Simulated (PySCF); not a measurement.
## Quadrupole couplings in `[O+]#[C-]->[W](<-[C-]#[O+])(<-[C-]#[O+])(<-[C-]#[O+])(<-[C-]#[O+])<-[C-]#[O+]`, C$_{6}$O$_{6}$W

Geometry (Å), atoms numbered from 1 in this order:
```xyz
13

W     0.003   -0.004    0.002
C    -0.016   -0.015    2.074
O    -0.030   -0.021    3.216
C     0.020    0.008   -2.070
O     0.029    0.015   -3.212
C     2.075    0.002    0.020
O     3.217    0.005    0.031
C    -2.069   -0.010   -0.018
O    -3.211   -0.014   -0.031
C     0.002    2.068    0.012
O     0.000    3.210    0.018
C     0.004   -2.077   -0.008
O     0.006   -3.219   -0.012
```

Method: field gradients with picture change at B3LYP/pcJ-1 (dyall-v2z on W), 2c X2C, spin–orbit coupling included (SNSO), isolated molecule, finite nuclei, structure from PBE0-D3(BJ)/def2-SVP; PySCF 2.14.0.

Quadrupole moments (barn): 17O -0.02558.

Give Vzz, the asymmetry η and eQq/h.

Answers


| nucleus | atoms | Vzz (au) | η | eQq/h (MHz) |
| --- | --- | --- | --- | --- |
| 17O | O3/O5/O7/O9/O11/O13 | -0.273 | 0.00 | 1.64 |

The B3LYP/pcJ-1 W:dyall-v2z NMR shielding run behind this (13 atoms in its input) needed 18 min (wall time) on 2 threads of Intel Xeon Platinum 8375C, with a peak memory of 4.7 GiB. The host was shared, so the time is rough.
